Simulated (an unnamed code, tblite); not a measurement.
Removing and adding an electron: HfCp*F3 (C₁₀H₁₅F₃Hf). Total charge 0; singlet. Geometry: r2SCAN-D4/def2-SVP. The unnamed code, gas phase; energy differences of separate SCF runs; the oxidised species was run as a doublet alone; the reduced species was run as a doublet alone.

```csv
atom,x (Å),y (Å),z (Å)
Hf1,-1.095,0.237,1.428
C2,2.266,1.137,1.051
C3,1.131,0.496,0.315
C4,0.825,-0.905,0.330
C5,1.586,-1.953,1.085
C6,-0.311,-1.125,-0.515
C7,-0.941,-2.452,-0.804
C8,-0.721,0.145,-1.034
C9,-1.870,0.413,-1.958
C10,0.172,1.145,-0.526
C11,0.088,2.606,-0.844
H12,3.223,0.953,0.532
H13,2.359,0.744,2.074
H14,2.138,2.227,1.129
H15,0.958,-2.825,1.320
H16,1.985,-1.561,2.034
H17,2.446,-2.319,0.497
H18,-1.996,-2.348,-1.095
H19,-0.417,-2.962,-1.631
H20,-0.910,-3.116,0.071
H21,-2.587,-0.421,-1.974
H22,-1.517,0.562,-2.994
H23,-2.420,1.322,-1.666
H24,-0.951,2.967,-0.807
H25,0.476,2.811,-1.858
H26,0.676,3.213,-0.139
F27,-2.173,-1.326,1.799
F28,-2.319,1.709,1.141
F29,-0.102,0.625,3.042
```

In the def2 sets Hf takes a core potential; there is no spin–orbit coupling. The xTB rows come from tblite. HOMO above LUMO, or a gap near zero within one spin, warns that the state may not be the lowest or that an electron is smeared out.

| level | −HOMO (eV) | vertical IE (eV) | −LUMO (eV) | vertical EA (eV) | HOMO–LUMO gap (eV) | IE − EA (eV) | remarks |
| --- | --- | --- | --- | --- | --- | --- | --- |
| GFN1-xTB | 11.04 | 13.45 | 8.65 | 5.75 | 2.39 | 7.71 | – |
| PBE-D4/def2-SVP | 5.76 | 8.23 | 1.13 | -1.13 | 4.62 | 9.35 | HOMO above zero (-1 doublet), gap within one spin near zero (+1 doublet), gap within one spin near zero (-1 doublet) |

Q: Estimate the rows for GFN2-xTB, PBE0-D4/def2-SVP.

A: 
| level | −HOMO (eV) | vertical IE (eV) | −LUMO (eV) | vertical EA (eV) | HOMO–LUMO gap (eV) | IE − EA (eV) | remarks |
| --- | --- | --- | --- | --- | --- | --- | --- |
| GFN2-xTB | 9.79 | 12.30 | 7.15 | 4.91 | 2.64 | 7.39 | – |
| PBE0-D4/def2-SVP | 6.87 | 8.49 | 0.30 | -1.22 | 6.57 | 9.70 | HOMO above zero (-1 doublet) |

   A HOMO above zero means that the electron is unbound at that level or that self-interaction error raises the level; the energy of removing that electron tells which. Raw xTB energy differences between charge states are shifted by several eV; the methods need an empirical correction for them. Sets without diffuse functions give affinities that are too small. A negative affinity means that the extra electron isn't bound; its size then hangs on the basis.

Wall times with 29 atoms in the input: PBE-D4/def2-SVP single point in the unnamed code (3 runs), 10 to 59 s each on 4 threads; PBE0-D4/def2-SVP single point in the unnamed code (3 runs), 17 s to 3.6 min each on 4 threads. They ran on Arm Neoverse V1. Each time covers all that its run computed. The hosts were shared, and the unnamed code was a development build.
